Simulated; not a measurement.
**Nudged elastic band run: CH₆BFO₂**

The input (input.yaml):

```yaml
crystal:
  periodic: [false, false, false]
  atoms:
    - { symbol: B, position_ang: [0.253661, -0.255508, 0.096983] }
    - { symbol: H, position_ang: [1.064803, -0.678535, 0.903912] }
    - { symbol: O, position_ang: [0.492649, -0.132396, -1.253561] }
    - { symbol: H, position_ang: [1.450151, -0.180571, -1.429473] }
    - { symbol: F, position_ang: [-1.076019, -0.280399, 0.43888] }
    - { symbol: O, position_ang: [0.487782, 1.78087, 0.71042] }
    - { symbol: C, position_ang: [0.520799, 1.910781, 2.141948] }
    - { symbol: H, position_ang: [-0.205314, 1.22938, 2.637749] }
    - { symbol: H, position_ang: [1.544343, 1.635595, 2.461855] }
    - { symbol: H, position_ang: [0.322025, 2.958426, 2.453342] }
    - { symbol: H, position_ang: [-0.41648, 2.016055, 0.413448] }
basis:
  gaussian: { orbitals: cc-pVDZ }
hamiltonian:
  xc: pbe
neb:
  order_check: false
  images: 7
  f_tol: 0.05
  max_iterations: 60
  final_atoms:
    - { symbol: B, position_ang: [0.42696789, 0.53902321, -0.36502164] }
    - { symbol: H, position_ang: [-1.95234281, -0.18900934, 3.05095398] }
    - { symbol: O, position_ang: [1.72877547, 0.5865765, -0.80138525] }
    - { symbol: H, position_ang: [1.81824627, 0.11763125, -1.65210585] }
    - { symbol: F, position_ang: [-0.52127599, -0.1004408, -1.09662343] }
    - { symbol: O, position_ang: [0.01802618, 1.1199467, 0.7989926] }
    - { symbol: C, position_ang: [0.95135625, 1.81976401, 1.62836281] }
    - { symbol: H, position_ang: [1.05952869, 1.27540379, 2.59012787] }
    - { symbol: H, position_ang: [1.94535941, 1.91311654, 1.14595308] }
    - { symbol: H, position_ang: [0.54469675, 2.83024604, 1.8396887] }
    - { symbol: H, position_ang: [-1.5809381, 0.09144009, 2.43656012] }
  initial_path:
    images:
      - { positions_ang: [[0.253661, -0.255508, 0.096983], [1.064803, -0.678535, 0.903912], [0.492649, -0.132396, -1.253561], [1.450151, -0.180571, -1.429473], [-1.076019, -0.280399, 0.43888], [0.487782, 1.78087, 0.71042], [0.520799, 1.910781, 2.141948], [-0.205314, 1.22938, 2.637749], [1.544343, 1.635595, 2.461855], [0.322025, 2.958426, 2.453342], [-0.41648, 2.016055, 0.413448]] }
      - { positions_ang: [[0.17326757, -0.16347929, 0.05444797], [0.81608644, -0.53077394, 1.03982219], [0.64076852, -0.04188256, -1.15922553], [1.4322651, -0.30732567, -1.36719986], [-1.12337767, -0.16666407, 0.17295375], [0.37626667, 1.74841408, 0.69915876], [0.55403556, 1.91066371, 2.08651009], [0.09947486, 1.1613582, 2.5685252], [1.53632111, 1.87655111, 2.290994], [0.22008101, 2.81312895, 2.49093696], [-0.28678919, 1.70370748, 0.69857945]] }
      - { positions_ang: [[0.09287415, -0.07145058, 0.01191294], [0.56736988, -0.38301288, 1.17573237], [0.78888803, 0.04863087, -1.06489006], [1.41437921, -0.43408034, -1.30492672], [-1.17073633, -0.05292915, -0.0929725], [0.26475134, 1.71595815, 0.68789753], [0.58727213, 1.91054643, 2.03107219], [0.40426371, 1.09333641, 2.49930141], [1.52829922, 2.11750723, 2.12013301], [0.11813703, 2.6678319, 2.52853192], [-0.15709837, 1.39135996, 0.9837109]] }
      - { positions_ang: [[0.01248072, 0.02057813, -0.03062208], [0.31865332, -0.23525182, 1.31164256], [0.93700755, 0.13914431, -0.97055459], [1.39649331, -0.56083501, -1.24265358], [-1.218095, 0.06080578, -0.35889875], [0.15323601, 1.68350223, 0.67663629], [0.62050869, 1.91042914, 1.97563428], [0.70905257, 1.02531461, 2.43007761], [1.52027733, 2.35846334, 1.94927201], [0.01619304, 2.52253485, 2.56612688], [-0.02740756, 1.07901243, 1.26884236]] }
      - { positions_ang: [[-0.0679127, 0.11260684, -0.07315711], [0.06993676, -0.08749076, 1.44755275], [1.08512707, 0.22965775, -0.87621912], [1.37860742, -0.68758968, -1.18038044], [-1.26545366, 0.1745407, -0.624825], [0.04172068, 1.6510463, 0.66537505], [0.65374526, 1.91031186, 1.92019638], [1.01384143, 0.95729282, 2.36085381], [1.51225544, 2.59941945, 1.77841102], [-0.08575094, 2.3772378, 2.60372185], [0.10228325, 0.76666491, 1.55397381]] }
      - { positions_ang: [[0.05580744, 0.21921094, -0.14612324], [-0.43563313, -0.1128704, 1.84840306], [1.24603917, 0.31888744, -0.85751065], [1.48851713, -0.48628444, -1.29831179], [-1.07940924, 0.10579533, -0.74277461], [0.03579706, 1.5182714, 0.69877944], [0.728148, 1.8876749, 1.84723798], [1.02526324, 1.03682056, 2.41817233], [1.62053143, 2.42784372, 1.62029654], [0.07186098, 2.49048986, 2.41271356], [-0.31852209, 0.59785871, 1.77462039]] }
      - { positions_ang: [[0.17952759, 0.32581503, -0.21908937], [-0.94120302, -0.13825005, 2.24925336], [1.40695127, 0.40811712, -0.83880218], [1.59842685, -0.28497921, -1.41624314], [-0.89336483, 0.03704995, -0.86072422], [0.02987343, 1.3854965, 0.73218383], [0.80255075, 1.86503793, 1.77427959], [1.03668506, 1.11634831, 2.47549084], [1.72880742, 2.25626799, 1.46218205], [0.22947291, 2.60374192, 2.22170527], [-0.73932743, 0.4290525, 1.99526696]] }
      - { positions_ang: [[0.30324774, 0.43241912, -0.2920555], [-1.44677292, -0.16362969, 2.65010367], [1.56786337, 0.49734681, -0.82009371], [1.70833656, -0.08367398, -1.5341745], [-0.70732041, -0.03169543, -0.97867382], [0.02394981, 1.2527216, 0.76558821], [0.8769535, 1.84240097, 1.7013212], [1.04810687, 1.19587605, 2.53280936], [1.83708341, 2.08469227, 1.30406757], [0.38708483, 2.71699398, 2.03069699], [-1.16013276, 0.2602463, 2.21591354]] }
      - { positions_ang: [[0.42696789, 0.53902321, -0.36502164], [-1.95234281, -0.18900934, 3.05095398], [1.72877547, 0.5865765, -0.80138525], [1.81824627, 0.11763125, -1.65210585], [-0.52127599, -0.1004408, -1.09662343], [0.01802618, 1.1199467, 0.7989926], [0.95135625, 1.81976401, 1.62836281], [1.05952869, 1.27540379, 2.59012787], [1.94535941, 1.91311654, 1.14595308], [0.54469675, 2.83024604, 1.8396887], [-1.5809381, 0.09144009, 2.43656012]] }
```

Run as:

```bash
$ dft run input.yaml --threads 2 --pin off --max-ram 3072MiB --backend cpu --events-out ev --progress --plain --runs-dir out
```

Output, in part (warnings, iteration lines):

```
NEB end point (image 0): max|allowed force component| = 4.280e-2 eV/Å (the criterion of neb.relax_end_points is 1.000e-2)
NEB end point (image 8): max|allowed force component| = 2.418e-2 eV/Å (the criterion of neb.relax_end_points is 1.000e-2)
NEB iter   1: max|band force component| = 5.779e1 eV/Å  barrier→ = 13.0972 eV  barrier← = 13.9905 eV  Δτ_max = 0.2000 Å  (243 SCF iters)
NEB iter   2: max|band force component| = 1.341e1 eV/Å  barrier→ = 2.9037 eV  barrier← = 3.7970 eV  Δτ_max = 0.2000 Å  (242 SCF iters)
NEB iter   3: max|band force component| = 8.496e0 eV/Å  barrier→ = 1.7454 eV  barrier← = 2.6387 eV  Δτ_max = 0.1998 Å  (228 SCF iters)
NEB iter   4: max|band force component| = 3.302e0 eV/Å  barrier→ = 1.2375 eV  barrier← = 2.1308 eV  Δτ_max = 0.1995 Å  (219 SCF iters)
NEB iter   5: max|band force component| = 1.502e0 eV/Å  barrier→ = 0.9913 eV  barrier← = 1.8846 eV  Δτ_max = 0.2000 Å  (225 SCF iters)
NEB iter   6: max|band force component| = 7.858e-1 eV/Å  barrier→ = 0.9820 eV  barrier← = 1.8753 eV  Δτ_max = 0.2000 Å  (220 SCF iters)
NEB iter   7: max|band force component| = 6.561e-1 eV/Å  barrier→ = 1.0956 eV  barrier← = 1.9889 eV  Δτ_max = 0.2000 Å  (208 SCF iters)
NEB iter   8: max|band force component| = 5.508e-1 eV/Å  barrier→ = 1.1932 eV  barrier← = 2.0865 eV  Δτ_max = 0.2000 Å  (198 SCF iters)
NEB iter   9: max|band force component| = 8.953e-1 eV/Å  barrier→ = 1.2130 eV  barrier← = 2.1063 eV  Δτ_max = 0.0998 Å  (205 SCF iters)
NEB iter  10: max|band force component| = 1.196e0 eV/Å  barrier→ = 1.1063 eV  barrier← = 1.9996 eV  Δτ_max = 0.0500 Å  (210 SCF iters)
NEB iter  11: max|band force component| = 8.744e-1 eV/Å  barrier→ = 1.0035 eV  barrier← = 1.8968 eV  Δτ_max = 0.0504 Å  (205 SCF iters)
NEB iter  12: max|band force component| = 5.923e-1 eV/Å  barrier→ = 0.8839 eV  barrier← = 1.7772 eV  Δτ_max = 0.0984 Å  (206 SCF iters)
NEB iter  13: max|band force component| = 1.451e0 eV/Å  barrier→ = 0.6994 eV  barrier← = 1.5927 eV  Δτ_max = 0.0497 Å  (206 SCF iters)
NEB iter  14: max|band force component| = 6.984e-1 eV/Å  barrier→ = 0.6111 eV  barrier← = 1.5044 eV  Δτ_max = 0.0995 Å  (205 SCF iters)
NEB iter  15: max|band force component| = 8.780e-1 eV/Å  barrier→ = 0.4708 eV  barrier← = 1.3641 eV  Δτ_max = 0.0988 Å  (201 SCF iters)
NEB iter  16: max|band force component| = 7.050e-1 eV/Å  barrier→ = 0.3620 eV  barrier← = 1.2553 eV  Δτ_max = 0.1007 Å  (205 SCF iters)
NEB iter  17: max|band force component| = 7.512e-1 eV/Å  barrier→ = 0.2917 eV  barrier← = 1.1850 eV  Δτ_max = 0.0502 Å  (198 SCF iters)
NEB iter  18: max|band force component| = 2.957e-1 eV/Å  barrier→ = 0.2462 eV  barrier← = 1.1395 eV  CI = image 4  Δτ_max = 0.1001 Å  (201 SCF iters)
NEB iter  19: max|band force component| = 4.999e-1 eV/Å  barrier→ = 0.2974 eV  barrier← = 1.1907 eV  CI = image 4  Δτ_max = 0.1985 Å  (204 SCF iters)
NEB iter  20: max|band force component| = 9.660e-1 eV/Å  barrier→ = 0.3465 eV  barrier← = 1.2398 eV  CI = image 4  Δτ_max = 0.1981 Å  (200 SCF iters)
NEB iter  21: max|band force component| = 7.862e-1 eV/Å  barrier→ = 0.4369 eV  barrier← = 1.3302 eV  CI = image 4  Δτ_max = 0.1981 Å  (198 SCF iters)
NEB iter  22: max|band force component| = 1.253e0 eV/Å  barrier→ = 0.5405 eV  barrier← = 1.4338 eV  CI = image 4  Δτ_max = 0.1967 Å  (206 SCF iters)
NEB iter  23: max|band force component| = 1.220e0 eV/Å  barrier→ = 0.6012 eV  barrier← = 1.4945 eV  CI = image 4  Δτ_max = 0.1978 Å  (207 SCF iters)
NEB iter  24: max|band force component| = 1.172e0 eV/Å  barrier→ = 0.6025 eV  barrier← = 1.4958 eV  CI = image 4  Δτ_max = 0.1978 Å  (207 SCF iters)
NEB iter  25: max|band force component| = 1.218e0 eV/Å  barrier→ = 0.5842 eV  barrier← = 1.4775 eV  CI = image 4  Δτ_max = 0.1974 Å  (205 SCF iters)
NEB iter  26: max|band force component| = 1.182e0 eV/Å  barrier→ = 0.5275 eV  barrier← = 1.4208 eV  CI = image 4  Δτ_max = 0.1976 Å  (205 SCF iters)
NEB iter  27: max|band force component| = 1.067e0 eV/Å  barrier→ = 0.4271 eV  barrier← = 1.3204 eV  CI = image 4  Δτ_max = 0.1968 Å  (208 SCF iters)
NEB iter  28: max|band force component| = 9.924e-1 eV/Å  barrier→ = 0.3349 eV  barrier← = 1.2282 eV  CI = image 4  Δτ_max = 0.1987 Å  (205 SCF iters)
NEB iter  29: max|band force component| = 8.603e-1 eV/Å  barrier→ = 0.2281 eV  barrier← = 1.1214 eV  CI = image 4  Δτ_max = 0.1999 Å  (204 SCF iters)
NEB iter  30: max|band force component| = 9.309e-1 eV/Å  barrier→ = 0.1311 eV  barrier← = 1.0244 eV  CI = image 4  Δτ_max = 0.0982 Å  (200 SCF iters)
NEB iter  31: max|band force component| = 1.235e0 eV/Å  barrier→ = 0.1314 eV  barrier← = 1.0247 eV  CI = image 4  Δτ_max = 0.0992 Å  (197 SCF iters)
NEB iter  32: max|band force component| = 1.348e0 eV/Å  barrier→ = 0.1438 eV  barrier← = 1.0371 eV  CI = image 4  Δτ_max = 0.2000 Å  (204 SCF iters)
NEB iter  33: max|band force component| = 1.186e0 eV/Å  barrier→ = 0.1795 eV  barrier← = 1.0728 eV  CI = image 4  Δτ_max = 0.1979 Å  (205 SCF iters)
NEB iter  34: max|band force component| = 1.559e0 eV/Å  barrier→ = 0.2096 eV  barrier← = 1.1029 eV  CI = image 4  Δτ_max = 0.2000 Å  (210 SCF iters)
NEB iter  35: max|band force component| = 1.589e0 eV/Å  barrier→ = 0.2112 eV  barrier← = 1.1045 eV  CI = image 4  Δτ_max = 0.2000 Å  (211 SCF iters)
NEB iter  36: max|band force component| = 1.500e0 eV/Å  barrier→ = 0.1981 eV  barrier← = 1.0914 eV  CI = image 4  Δτ_max = 0.2000 Å  (204 SCF iters)
NEB iter  37: max|band force component| = 2.359e0 eV/Å  barrier→ = 0.3008 eV  barrier← = 1.1941 eV  CI = image 5  Δτ_max = 0.2000 Å  (212 SCF iters)
NEB iter  38: max|band force component| = 2.396e0 eV/Å  barrier→ = 0.6953 eV  barrier← = 1.5886 eV  CI = image 5  Δτ_max = 0.2000 Å  (214 SCF iters)
NEB iter  39: max|band force component| = 1.618e0 eV/Å  barrier→ = 0.9372 eV  barrier← = 1.8305 eV  CI = image 5  Δτ_max = 0.2000 Å  (212 SCF iters)
NEB iter  40: max|band force component| = 2.616e0 eV/Å  barrier→ = 1.5092 eV  barrier← = 2.4025 eV  CI = image 5  Δτ_max = 0.0992 Å  (196 SCF iters)
NEB iter  41: max|band force component| = 2.847e0 eV/Å  barrier→ = 1.4544 eV  barrier← = 2.3477 eV  CI = image 5  Δτ_max = 0.2000 Å  (206 SCF iters)
NEB iter  42: max|band force component| = 1.061e0 eV/Å  barrier→ = 1.1283 eV  barrier← = 2.0216 eV  CI = image 5  Δτ_max = 0.2000 Å  (213 SCF iters)
NEB iter  43: max|band force component| = 1.159e0 eV/Å  barrier→ = 0.9923 eV  barrier← = 1.8856 eV  CI = image 5  Δτ_max = 0.1016 Å  (214 SCF iters)
NEB iter  44: max|band force component| = 3.965e-1 eV/Å  barrier→ = 0.9405 eV  barrier← = 1.8338 eV  CI = image 5  Δτ_max = 0.2000 Å  (205 SCF iters)
NEB iter  45: max|band force component| = 5.795e-1 eV/Å  barrier→ = 0.9268 eV  barrier← = 1.8201 eV  CI = image 5  Δτ_max = 0.1005 Å  (216 SCF iters)
NEB iter  46: max|band force component| = 2.246e-1 eV/Å  barrier→ = 0.9132 eV  barrier← = 1.8065 eV  CI = image 5  Δτ_max = 0.2000 Å  (207 SCF iters)
NEB iter  47: max|band force component| = 3.518e-1 eV/Å  barrier→ = 0.9033 eV  barrier← = 1.7966 eV  CI = image 5  Δτ_max = 0.1005 Å  (214 SCF iters)
NEB iter  48: max|band force component| = 3.719e-1 eV/Å  barrier→ = 0.8971 eV  barrier← = 1.7904 eV  CI = image 5  Δτ_max = 0.0502 Å  (203 SCF iters)
NEB iter  49: max|band force component| = 2.368e-1 eV/Å  barrier→ = 0.8931 eV  barrier← = 1.7864 eV  CI = image 5  Δτ_max = 0.0501 Å  (191 SCF iters)
NEB iter  50: max|band force component| = 1.614e-1 eV/Å  barrier→ = 0.8911 eV  barrier← = 1.7844 eV  CI = image 5  Δτ_max = 0.0501 Å  (191 SCF iters)
NEB iter  51: max|band force component| = 2.464e-1 eV/Å  barrier→ = 0.8901 eV  barrier← = 1.7834 eV  CI = image 5  Δτ_max = 0.0501 Å  (193 SCF iters)
NEB iter  52: max|band force component| = 3.110e-1 eV/Å  barrier→ = 0.8897 eV  barrier← = 1.7830 eV  CI = image 5  Δτ_max = 0.1000 Å  (192 SCF iters)
NEB iter  53: max|band force component| = 5.713e-1 eV/Å  barrier→ = 0.8896 eV  barrier← = 1.7829 eV  CI = image 5  Δτ_max = 0.0999 Å  (199 SCF iters)
NEB iter  54: max|band force component| = 9.456e-1 eV/Å  barrier→ = 0.8895 eV  barrier← = 1.7828 eV  CI = image 5  Δτ_max = 0.0999 Å  (192 SCF iters)
NEB iter  55: max|band force component| = 1.098e0 eV/Å  barrier→ = 0.8894 eV  barrier← = 1.7827 eV  CI = image 5  Δτ_max = 0.2000 Å  (202 SCF iters)
NEB iter  56: max|band force component| = 9.280e-1 eV/Å  barrier→ = 0.8893 eV  barrier← = 1.7826 eV  CI = image 5  Δτ_max = 0.1997 Å  (198 SCF iters)
NEB iter  57: max|band force component| = 5.867e-1 eV/Å  barrier→ = 0.8892 eV  barrier← = 1.7825 eV  CI = image 5  Δτ_max = 0.1982 Å  (198 SCF iters)
NEB iter  58: max|band force component| = 4.398e-1 eV/Å  barrier→ = 0.8891 eV  barrier← = 1.7824 eV  CI = image 5  Δτ_max = 0.1991 Å  (194 SCF iters)
NEB iter  59: max|band force component| = 4.370e-1 eV/Å  barrier→ = 0.8890 eV  barrier← = 1.7823 eV  CI = image 5  Δτ_max = 0.0994 Å  (204 SCF iters)
NEB iter  60: max|band force component| = 2.092e-1 eV/Å  barrier→ = 0.8889 eV  barrier← = 1.7822 eV  CI = image 5  Δτ_max = 0.1370 Å  (197 SCF iters)
Error: NEB band did not converge after 60 iterations: max|band force component| = 2.09e-1 eV/Å (threshold 5.0e-2); raise `neb.max_iterations` in a new run, which can start from the last band evaluated (`neb.initial_path`, with `crystal.atoms` and `neb.final_atoms` set to its first and last images), …
```

The run ended unconverged. The band didn't meet its force threshold, so its energies are provisional: the largest band force was still 0.21 eV/Å, and over the last iterations the top stayed at 0.89 eV. Neighbouring images lie up to 2.7 Å apart, so the band is torn or far too coarse. The orbitals stay closed-shell, which can raise the energy where a bond breaks towards radicals; this wasn't checked here.

Final band (atoms are numbered from 1 in the order of the input):

| image | path coordinate (Å) | energy (kJ/mol) | B1–H2 (Å) | O6–H11 (Å) | B1–O6 (Å) |
| --- | --- | --- | --- | --- | --- |
| 0 | 0.00 | 0.0 | 1.22 | 0.98 | 2.14 |
| 1 | 2.68 | 6.5 | 1.22 | 0.98 | 2.10 |
| 2 | 5.37 | 8.2 | 1.23 | 0.98 | 2.09 |
| 3 | 8.05 | 8.0 | 1.22 | 0.97 | 2.10 |
| 4 | 10.74 | 1.1 | 1.21 | 0.98 | 2.09 |
| 5 | 13.42 | 85.8 | 1.42 | 1.24 | 1.57 |
| 6 | 15.25 | -83.6 | 3.17 | 2.54 | 1.37 |
| 7 | 17.08 | -85.8 | 3.92 | 2.51 | 1.36 |
| 8 | 18.91 | -86.2 | 4.23 | 2.51 | 1.36 |

Run time: 9.2 min on 2 threads of Arm Neoverse V2, on a shared host, peak memory 0.13 GiB.
